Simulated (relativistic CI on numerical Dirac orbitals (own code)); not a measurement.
# Lv¹¹⁰⁺: computed level list

Calculated at this level of theory: Dirac-Coulomb-Breit CI, separate exchange-only KLI orbitals for each configuration, model QED (radiative potential, 1s self-energy scaled to tabulated hydrogen-like ionisation energies up to Z = 110 and extrapolated), unscaled Slater integrals (own radial code, finite nucleus).

Configurations in the expansion (outside the closed core 1s2): 2s²2p², 2s2p³, 2p⁴, 2s²2p3s, 2s²2p3p, 2s²2p3d, 2p³3s, 2s2p²3s, 2p³3p, 2s²2p4s, 2p³3d, 2s²2p4p, 2s²3s², 2s2p²3p, 2s²2p4d, 2s²2p4f, 2s2p²3d, 2s²3s3p, 2s²3s3d, 2s²2p5s, 2s²3p², 2s²2p5p, 2s²2p5d, 2s²2p5f, 2s²2p5g, 2s²3p3d, 2s²3d², 2s2p3s², 2s2p²4s, 2s2p3s3p, 2s2p²4p, 2s2p²4d, 2s2p²4f, 2s2p3s3d, 2s2p3p², 2s2p3p3d. Levels of other configurations are missing.

The lowest level is 2s²2p² ³P0, with 67 % of that term; Hund's rules for 2s²2p² give ³P with J = 0, in agreement.

```csv
No.,Configuration,Term,J,E (eV),%,Lifetime (s),jj configuration (%)
1,2s²2p²,³P,0,0.0,67,,2p1/2^2 (100)
2,2s²2p²,³P,1,13772.3,100,8.00e-14,2p1/2 2p3/2 (100)
3,2s²2p²,¹D,2,13778.4,66,1.80e-12,2p1/2 2p3/2 (100)
4,2s2p³,³P°,2,14278.8,50,4.95e-12,2s 2p3/2 (100)
5,2s2p³,¹P°,1,14457.9,33,5.05e-16,2s 2p3/2 (100)
6,2s²2p²,³P,2,27721.7,66,1.96e-14,2p3/2^2 (99)
7,2s²2p²,¹S,0,27850.8,66,1.91e-14,2p3/2^2 (99)
8,2s2p³,⁵S°,2,28051.3,52,1.98e-15,2s 2p1/2 2p3/2^2 (100)
9,2s2p³,³D°,3,28081.2,100,2.09e-15,2s 2p1/2 2p3/2^2 (100)
10,2s2p³,³P°,0,28261.6,100,6.54e-16,2s 2p1/2 2p3/2^2 (100)
11,2s2p³,¹D°,2,28291.4,74,3.35e-16,2s 2p1/2 2p3/2^2 (100)
12,2s2p³,³P°,1,28296.5,33,4.38e-16,2s 2p1/2 2p3/2^2 (100)
13,2s2p³,³P°,1,28298.3,33,4.34e-16,2s 2p1/2 2p3/2^2 (100)
14,2p⁴,³P,2,28835.0,66,3.44e-16,2p3/2^2 (99)
15,2p⁴,¹S,0,28965.6,65,3.32e-16,2p3/2^2 (99)
16,2s²2p3s,³P°,0,34061.5,100,3.65e-16,2p1/2 3s (100)
17,2s²2p3s,³P°,1,34061.8,67,3.21e-16,2p1/2 3s (100)
18,2s²2p3p,³D,1,34183.8,74,2.32e-14,2p1/2 3p1/2 (100)
19,2s²2p3p,³P,0,34324.8,65,7.18e-15,2p1/2 3p1/2 (97)
20,2s2p²3s,⁵P,1,34542.0,38,3.62e-16,2s 2p1/2^2 3s (100)
21,2s2p²3s,³P,0,34651.4,65,3.87e-16,2s 2p1/2^2 3s (97)
22,2s2p²3p,³P°,1,34693.1,33,2.02e-16,2s 2p1/2^2 3p1/2 (100)
23,2s2p²3p,³P°,0,34706.3,55,1.81e-14,2s 2p1/2^2 3p1/2 (100)
24,2s²2p3p,³D,2,38308.9,50,3.47e-15,2p1/2 3p3/2 (100)
25,2s²2p3p,³P,1,38313.4,50,3.63e-15,2p1/2 3p3/2 (100)
26,2s²2p3d,³F°,2,38414.6,75,5.46e-16,2p1/2 3d3/2 (100)
27,2s²2p3d,³D°,1,38439.5,50,5.96e-17,2p1/2 3d3/2 (100)
28,2s2p²3p,³P°,2,38793.0,38,3.57e-15,2s 2p1/2^2 3p3/2 (100)
29,2s2p²3p,³D°,1,38812.6,28,6.52e-16,2s 2p1/2^2 3p3/2 (100)
30,2s2p²3d,³D,2,38901.0,30,4.86e-16,2s 2p1/2^2 3d3/2 (100)
31,2s2p²3d,³D,1,38902.4,49,5.64e-16,2s 2p1/2^2 3d3/2 (100)
32,2s²2p3d,³F°,3,39211.5,45,1.02e-16,2p1/2 3d5/2 (100)
33,2s²2p3d,³P°,2,39211.6,48,1.01e-16,2p1/2 3d5/2 (100)
34,2s2p²3d,³D,3,39680.3,40,1.02e-16,2s 2p1/2^2 3d5/2 (100)
35,2s2p²3d,³D,2,39705.5,27,9.92e-17,2s 2p1/2^2 3d5/2 (100)
36,2s2p³,³P°,2,42153.3,50,6.62e-16,2s 2p3/2^3 (100)
37,2s2p³,¹P°,1,42332.3,34,2.80e-16,2s 2p3/2^3 (100)
38,2p⁴,³P,1,42730.4,100,2.22e-16,2p1/2 2p3/2^3 (100)
39,2p⁴,¹D,2,42736.5,67,2.24e-16,2p1/2 2p3/2^3 (100)
40,2s²2p4s,³P°,1,45359.4,67,4.99e-16,2p1/2 4s (100)
41,2s²2p4s,³P°,0,45360.1,100,5.46e-16,2p1/2 4s (100)
42,2s²2p4p,³D,1,45407.9,74,8.73e-16,2p1/2 4p1/2 (100)
43,2s²2p4p,³P,0,45459.0,67,8.87e-16,2p1/2 4p1/2 (100)
44,2s2p²4s,⁵P,1,45834.5,38,5.40e-16,2s 2p1/2^2 4s (100)
45,2s2p²4s,³P,0,45868.7,67,5.64e-16,2s 2p1/2^2 4s (100)
46,2s2p²4p,³P°,1,45892.7,33,3.30e-16,2s 2p1/2^2 4p1/2 (100)
47,2s2p²4p,³P°,0,45897.7,55,8.78e-16,2s 2p1/2^2 4p1/2 (100)
48,2s²2p4p,³D,2,47092.5,50,3.76e-15,2p1/2 4p3/2 (100)
49,2s²2p4p,³P,1,47095.0,50,3.91e-15,2p1/2 4p3/2 (100)
50,2s²2p4d,³F°,2,47133.8,75,7.68e-16,2p1/2 4d3/2 (100)
51,2s²2p4d,³D°,1,47144.7,50,1.37e-16,2p1/2 4d3/2 (100)
52,2s²2p4d,³P°,2,47474.8,48,2.29e-16,2p1/2 4d5/2 (99)
53,2s²2p4d,³F°,3,47475.5,44,2.32e-16,2p1/2 4d5/2 (100)
54,2s²2p4f,³G,3,47491.4,73,4.33e-16,2p1/2 4f5/2 (100)
55,2s²2p4f,³F,2,47492.7,44,4.18e-16,2p1/2 4f5/2 (100)
56,2s2p²4p,³P°,2,47570.4,38,3.75e-15,2s 2p1/2^2 4p3/2 (99)
57,2s2p²4p,³D°,1,47575.4,28,7.68e-16,2s 2p1/2^2 4p3/2 (100)
58,2s2p²4d,³D,2,47612.1,30,7.25e-16,2s 2p1/2^2 4d3/2 (100)
59,2s2p²4d,³D,1,47612.3,49,7.81e-16,2s 2p1/2^2 4d3/2 (100)
60,2s²2p4f,³G,4,47643.6,42,4.57e-16,2p1/2 4f7/2 (100)
61,2s²2p4f,³D,3,47644.1,54,4.56e-16,2p1/2 4f7/2 (100)
62,2s2p²4d,³D,3,47946.2,40,2.29e-16,2s 2p1/2^2 4d5/2 (100)
63,2s2p²4d,³D,2,47956.4,27,2.25e-16,2s 2p1/2^2 4d5/2 (100)
64,2s2p²4f,³F°,3,47962.1,29,4.32e-16,2s 2p1/2^2 4f5/2 (100)
65,2s2p²4f,³F°,2,47964.9,48,4.30e-16,2s 2p1/2^2 4f5/2 (100)
66,2s²2p3s,³P°,2,48065.2,98,5.34e-16,2p3/2 3s (98)
67,2s²2p3s,¹P°,1,48084.9,65,2.65e-16,2p3/2 3s (98)
68,2s2p²4f,³F°,4,48113.9,41,4.55e-16,2s 2p1/2^2 4f7/2 (100)
69,2s2p²4f,³F°,3,48116.7,27,4.55e-16,2s 2p1/2^2 4f7/2 (100)
70,2s²2p3p,³D,2,48235.4,47,4.45e-15,2p3/2 3p1/2 (94)
```

Energies count from the lowest computed level; ° marks odd parity; lifetimes are radiative, by E1, M1, E2, M2, E3 decay to levels of this space only. Filled j subshells are mostly left out of the jj labels.

The mean weight of the leading LS term, summed over parents, in these 70 levels is 55 %, and that of the leading jj configuration (from the same eigenvectors) 100 %, so jj coupling describes them better and the LS labels are nominal.

At this charge energies of transitions that change n are usually good to better than 1 %, and those within a shell (Δn = 0) to a few per cent.

LS names give the leading component of a level, which can be under half, so a name can repeat, a term be missing and a line seem to break the LS rules.

The calculation behind this took 3.4 s of wall time on one thread (processor not recorded).
